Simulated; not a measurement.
Reaction (substitution at a C–Zn bond): `O[CH2][Zn][F]` + `O[SiH2]S` → `OCO[SiH2]S` + `[F][ZnH]`

Isolated molecules relaxed with PBE0-D4/def2-TZVP; ΔE leaves out vibrations. CCSD(T)/CBS is the MP2 limit (def2-TZVPP, def2-QZVPP) plus CCSD(T) − MP2 in def2-TZVPP, frozen cores. DFT in def2-TZVPP. B3LYP here is the variant with VWN-RPA as its local correlation; programs differ in this. Scalar relativity is left out up to krypton. One conformer a species, not always the lowest.

`O[CH2][Zn][F]`:

Cartesian coordinates in Å:
```
O 0.914 -0.673 1.029
C 0.613 0.118 -0.111
Zn -1.288 0.518 -0.319
F -3.005 0.855 -0.474
H 0.616 -1.570 0.871
H 1.022 -0.318 -1.029
H 1.128 1.070 0.034
```

`O[SiH2]S`:

Cartesian coordinates in Å:
```
O 0.827 1.063 0.667
Si 0.135 -0.391 0.347
S -0.882 -0.454 -1.527
H 1.391 1.439 -0.010
H 1.133 -1.483 0.220
H -0.789 -0.620 1.477
H -1.815 0.446 -1.174
```

`OCO[SiH2]S`:

```xyz
11

O    -1.695   -0.009    0.017
C    -0.816   -0.637    0.901
O     0.379   -1.022    0.284
Si    1.240   -0.001   -0.686
S     1.388    1.975    0.098
H    -2.014   -0.659   -0.616
H    -1.252   -1.543    1.334
H    -0.617    0.094    1.689
H     0.644    0.050   -2.042
H     2.613   -0.545   -0.725
H     0.131    2.297   -0.253
```

`[F][ZnH]`:

```xyz
3

F     0.343    1.564    0.471
Zn   -0.017   -0.076   -0.023
H    -0.326   -1.488   -0.448
```

| level | ΔE (kJ/mol) | difference from CCSD(T)/CBS |
| --- | --- | --- |
| PBE-D4 | 9.7 | 3.3 |
| r2SCAN-D4 | 3.1 | -3.3 |
| B3LYP-D4 | 1.6 | -4.8 |
| B2PLYP | 6.1 | -0.3 |
| PBE0 | 7.4 | 1.0 |
| B3LYP | 10.0 | 3.6 |
| HF/def2-TZVPP | -15.8 | -22.2 |
| MP2/def2-TZVPP | 5.1 | -1.3 |
| SCS-MP2/def2-TZVPP | 1.2 | -5.2 |
| CCSD(T)/def2-TZVPP | -1.8 | -8.2 |
| HF/def2-QZVPP | -14.5 | -20.9 |
| MP2/def2-QZVPP | 10.3 | 3.9 |
| SCS-MP2/def2-QZVPP | 6.3 | -0.1 |
| HF/CBS(def2) | -14.3 | -20.7 |
| MP2/CBS(def2) | 13.3 | 6.9 |
| CCSD/CBS(def2) | 5.8 | -0.6 |
| CCSD(T)/CBS | 6.4 | 0 |

Largest T1 diagnostic among the species: 0.018.

The D4 term adds −8.5 kJ/mol with B3LYP and −4.8 kJ/mol with PBE0; it sums over pairs of atoms, weighted by their polarisabilities, and B3LYP, whose exchange is more repulsive, gets the larger term. From PBE to PBE0 (25 % exact exchange), in def2-TZVPP and without D4, ΔE moves by −7.8 kJ/mol.

Wall times of runs on species here (3 to 11 atoms): PBE-D4/def2-TZVPP single point (4 runs), 0.86 to 3.9 s each; PBE0-D4/def2-TZVPP single point (4 runs), 0.81 to 4.7 s each; r2SCAN-D4/def2-TZVPP single point (4 runs), 1.5 to 7.5 s each; MP2/def2-QZVPP single point (2 runs), 22 to 23 s each; PBE0-D4/def2-TZVP vibrational analysis (3 runs), 9.5 s to 1.9 min each; CCSD(T)/def2-TZVPP single point (2 runs), 49 s to 2.7 min each. They ran on 2 to 4 threads of various AMD EPYC and Arm Neoverse processors. The hosts were shared with other jobs. The program was a development build.
